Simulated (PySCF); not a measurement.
## Checking a proposed structure

A compound C4H4O3Si gives the data below (simulated from a calculation) and was assigned the structure `O=COC1=C[SiH2]C1=O`.

$^{13}$C{$^{1}$H} NMR (computed): δ 174.4 (C), 102.6 (CH), 85.9 (C), 66.0 (CH2).

$^{1}$H NMR (400 MHz, computed): δ 5.13 (m, 1H), 4.50 (m, 1H), 4.43 (m, 1H), 2.01 (d, 1H).

[PySCF: geometry from GFN2-xTB; shieldings: GIAO PBE0/pcSseg-1; non-relativistic; single conformer; in vacuum]

References, each an isolated molecule treated in the same way: $^{1}$H, $^{13}$C against TMS.

Problem. Compare with the shifts computed for the proposed structure, pairing carbons in order of shift.

Solution. Structure with atom numbers: `[O:1]=[CH:2][O:3][C:4]1=[CH:5][SiH2:6][C:7]1=[O:8]`; H(Xn) means a hydrogen on atom n.

| atom | computed for proposal | given list | difference |
| --- | --- | --- | --- |
| C7 | 215.6 | 174.4 | +41.2 |
| C4 | 171.6 | 102.6 | +69.0 |
| C5 | 166.4 | 85.9 | +80.5 |
| C2 | 163.4 | 66.0 | +97.4 |

The rms difference is 74.9 ppm and the largest +97.4 ppm at C2 (ester carbonyl carbon). The carbon types in order of shift don't match either: C, C, CH, CH for the proposal against C, CH, C, CH2 in the data. The proposal doesn't fit.

Problem. Which isomer fits?

Solution. `C#C[Si@@H]1OCC(=O)O1`.

1. Carbon types of the structure: 2 × C, 1 × CH, 1 × CH2, leaving 1 H on heteroatoms.
2. δC 174.4: carbonyl carbon.
3. δC 102.6: terminal alkyne carbon; the triple bond shields along its axis, which puts it between sp3 and sp2 carbons.
4. δC 85.9: alkyne carbon; the triple bond shields along its axis, which puts it between sp3 and sp2 carbons.
5. δC 66.0: sp3 CH2 bonded to O, α to a carbonyl; deshielded by the electronegative neighbour.

Other isomers checked: O=COC1=CC(=O)[SiH2]1 (rms 77.7 ppm).

This is the structure that produced the data.

Shifts are as computed. Against solution values, carbons near 30 ppm lie about +3 ppm off and those near 130 ppm about +5 ppm. Of 1211 compounds with measured shifts, 218 miss one by over three times the rms of a fit or turn the order of signals round; such compounds aren't used in these exercises. No couplings were computed; multiplicities are counted from neighbouring protons, with m where these are inequivalent, close in shift, in a saturated or five-membered ring or joined by F or P, and br s for small geminal =CH2 splittings.

Cost: 3 timed runs behind this (PBE0/pcSseg-1 NMR shielding; inputs of 12 atoms) needed 63 to 69 s of wall time each, on one thread of Intel Xeon at 2.5 GHz. The hosts were shared, so the times are rough.
